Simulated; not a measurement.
Species: B. Configuration: [He] 2s2 2p1.

Calculated with a radial shooting solver on a logarithmic mesh with Libxc functionals: Dirac Kohn-Sham, BP86, spin-unpolarised, spherical densities, point nucleus; open shells fill j = l - 1/2 first.

Energy parts (hartree):
part                     energy
total                 -24.64289
kinetic                24.55571
electron-nucleus      -56.92543
Hartree                11.56820
exchange-correlation   -3.84138

Orbitals (lengths in bohr, moments of r in powers of bohr; <r^-3> diverges for s and p1/2):
orbital  occ.  eigenvalue (hartree)  <r^-3>    <r^4>
1s1/2       2              -6.64808       -  0.05781
2s1/2       2              -0.35080       -    41.08
2p1/2       1              -0.13576       -    112.1
2p3/2       0              -0.13564  0.7945    112.2

The highest occupied level is 2p1/2 at -3.694 eV. For comparison, the ionisation energy in NIST's Atomic Spectra Database is 8.298 eV (measured). In exact Kohn-Sham theory the highest level is minus the ionisation energy, but local and semilocal functionals leave it too shallow, through self-interaction and a potential that decays too fast; potentials with the right tail come closer. The density falls to 0.001 e/bohr^3 at r = 3.91 bohr. Summed over all electrons, <r^2> = 16.29 bohr^2, which gives a Langevin (diamagnetic) susceptibility term of -12.9 x 10^-6 cm^3/mol.

Beside tabulated values, note that spin-unpolarised runs miss the spin-polarisation part of the exchange energy of open shells.

The run behind this took 0.09 s of wall time on one thread (processor not recorded).
